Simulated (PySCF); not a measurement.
**²⁹Si chemical shifts**

- shielding tensors at PBE0/pcSseg-1 (GIAO)
- structure optimised with GFN2-xTB
- program: PySCF 2.14
- averaged over atoms made equivalent by symmetry, fast rotation or ring inversion, non-relativistic Hamiltonian, no solvent, one computed conformer

Shieldings were converted by a linear fit to measured shifts: ²⁹Si (scatter 8.9 ppm rms, 25.8 ppm with the 6 outliers that the fit left out vs TMS, solution or neat liquid). A few per cent of atoms miss by over 2 rms, more outside the fitted compound classes.

**Question.** Give the ²⁹Si shifts of `[SiH3]O[SiH]1C=CC=C1`, `[SiH3]OC1=CC=C[SiH2]1`, `CO[SiH2]N[SiH2]C#N`, `C=C[SiH2]c1cc(S[SiH3])n[nH]1`, `C=C1C=CO[SiH2][SiH2]1`.

**Answer.** 
```json
{"compound": "[SiH3:1][O:2][SiH:3]1[CH:4]=[CH:5][CH:6]=[CH:7]1", "environment": "Si3: silicon bonded to 2 C, O, H, in a 5-membered ring", "δ (ppm)": "-24.3"}
{"compound": "[SiH3:1][O:2][SiH:3]1[CH:4]=[CH:5][CH:6]=[CH:7]1", "environment": "Si1: silicon bonded to O, 3 H", "δ (ppm)": "-41.8"}
{"compound": "[SiH3:1][O:2][C:3]1=[CH:4][CH:5]=[CH:6][SiH2:7]1", "environment": "Si1: silicon bonded to O, 3 H", "δ (ppm)": "-38.5"}
{"compound": "[SiH3:1][O:2][C:3]1=[CH:4][CH:5]=[CH:6][SiH2:7]1", "environment": "Si7: silicon bonded to 2 C, 2 H, in a 5-membered ring", "δ (ppm)": "-62.9"}
{"compound": "[CH3:1][O:2][SiH2:3][NH:4][SiH2:5][C:6]#[N:7]", "environment": "Si3: silicon bonded to N, O, 2 H", "δ (ppm)": "-26.7"}
{"compound": "[CH3:1][O:2][SiH2:3][NH:4][SiH2:5][C:6]#[N:7]", "environment": "Si5: silicon bonded to C, N, 2 H", "δ (ppm)": "-60.8"}
{"compound": "[CH2:1]=[CH:2][SiH2:3][c:4]1[cH:5][c:6]([S:7][SiH3:8])[n:9][nH:10]1", "environment": "Si3: silicon bonded to 2 C, 2 H", "δ (ppm)": "-56.7"}
{"compound": "[CH2:1]=[CH:2][SiH2:3][c:4]1[cH:5][c:6]([S:7][SiH3:8])[n:9][nH:10]1", "environment": "Si8: silicon bonded to S, 3 H", "δ (ppm)": "-60.9"}
{"compound": "[CH2:1]=[C:2]1[CH:3]=[CH:4][O:5][SiH2:6][SiH2:7]1", "environment": "Si6: silicon bonded to O, Si, 2 H, in a 6-membered ring", "δ (ppm)": "-30.6"}
{"compound": "[CH2:1]=[C:2]1[CH:3]=[CH:4][O:5][SiH2:6][SiH2:7]1", "environment": "Si7: silicon bonded to C, Si, 2 H, in a 6-membered ring", "δ (ppm)": "-87.6"}
```

Timing: 5 timed runs behind this (PBE0/pcSseg-1 NMR shielding; inputs of 15 to 20 atoms) took 21 to 82 s of wall time each (median 47 s), on one thread of various Arm Neoverse and Intel Xeon processors (where recorded). Some hosts were shared with other jobs.
